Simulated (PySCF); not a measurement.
Fill in the blanks.

Compound: Au(PF3)(CN), CAuF₃NP (singlet state).
SMILES: `N#[C][Au]<-[P](F)(F)F`

| property | level | value |
| --- | --- | --- |
| point group | PBE0-D3(BJ)/def2-SVP | ? |
| rotational constants A, B, C | PBE0-D3(BJ)/def2-SVP | ? |
| dipole moment | CAM-B3LYP/def2-SVPD | 6.73 D |
| HOMO energy | CAM-B3LYP/def2-SVPD | ? |
| LUMO energy | CAM-B3LYP/def2-SVPD | -1.44 eV |
| lowest singlet excitation | TDDFT CAM-B3LYP/def2-SVPD | ? |
| lowest triplet excitation (Tamm–Dancoff) | TDA CAM-B3LYP/def2-SVPD | 5.18 eV |
| static isotropic polarisability | CAM-B3LYP/def2-SVPD | ? |
| vertical ionisation energy | ΔSCF CAM-B3LYP/def2-SVPD | ? |
| vertical electron affinity | ΔSCF CAM-B3LYP/def2-SVPD | 0.67 eV |
| 13C chemical shifts (computed TMS as zero) by class | GIAO B3LYP/pcSseg-1 (def2-TZVP on Au) | 128.4 (1 C) ppm |

Electronic properties: PySCF, gas phase, density fitting. Geometry: PBE0-D3(BJ)/def2-SVP; no solvent, vibrations or thermal averaging. Atoms past krypton carry effective core potentials; spin–orbit coupling is left out. Atoms bound to Au lack the heavy atom's spin–orbit term in their shielding, so their NMR values are less reliable.

(1) Give the point group.

(2) What is the HOMO energy?

(3) Give the rotational constants A, B, C.

(4) Give the lowest singlet excitation.

(5) What is the vertical ionisation energy?

(6) Give the static isotropic polarisability.

## Answers

(1) C3v.

(2) -10.38 eV.

(3) 4.611, 0.624, 0.624 GHz.

(4) 5.74 eV (216 nm, f = 0.119 summed over 3 states within 0.01 eV).

(5) 11.39 eV.

(6) 69.1 au.

−ε(LUMO) is 1.44 eV against a ΔSCF electron affinity of 0.67 eV. No computed singlet falls in the visible range (750 to 380 nm, 1.65 to 3.26 eV); S1 lies 2.48 eV above its blue end. From the two ΔSCF values, the fundamental gap I − A is 10.72 eV and the Mulliken electronegativity (I + A)/2 is 6.03 eV.

For the TDDFT job (CAM-B3LYP/def2-SVPD), time: 2.0 min wall. Hardware: one thread of an Arm Neoverse V1, on a shared host.
